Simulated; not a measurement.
Reactions of CH$_{7}$AlOSi (`O[CH]([AlH2])[SiH3]`).

Program: an electronic-structure code. Geometries: PBE0-D4/def2-TZVP. ΔE: electronic, gas phase. CCSD(T)/CBS adds triple-zeta CCSD(T) − MP2 to the extrapolated MP2 energy (def2 sets, frozen cores). This one scheme is used for every species. DFT in def2-TZVPP. One conformer a species, not always the lowest.

```csv
reaction,PBE0-D4 (kJ/mol),r2SCAN-D4 (kJ/mol),B2PLYP (kJ/mol)
`O[CH]([AlH2])[SiH3]` + `N[SiH3]` → `OC([SiH3])N[SiH3]` + `[AlH3]`,36,40,37
`O[CH]([AlH2])[SiH3]` + `CB(O)F` → `C[B](F)[AlH2]` + `OC(O)[SiH3]`,230,238,237
`O[CH]([AlH2])[SiH3]` + `N[SiH2]NCO` → `N[SiH2]N[CH2][AlH2]` + `OC(O)[SiH3]`,9,9,7
`O[CH]([AlH2])[SiH3]` + NH₃ → `N[CH]([AlH2])[SiH3]` + H₂O,-26,-21,-22
```

Q: Give the CCSD(T)/CBS values in the same order. (Best estimate.)

A: The calculation gave: 38, 238, 8, -28 kJ/mol.

Largest T1 diagnostic: 0.013, for `C[B](F)[AlH2]`.

Wall times of runs on species here: CCSD(T)/def2-TZVPP single point (12 runs), 0.3 s to 16 min each. They ran on 2 to 4 threads of various AMD EPYC, Arm Neoverse and Intel Xeon processors (where recorded). Some shared hosts; development build.
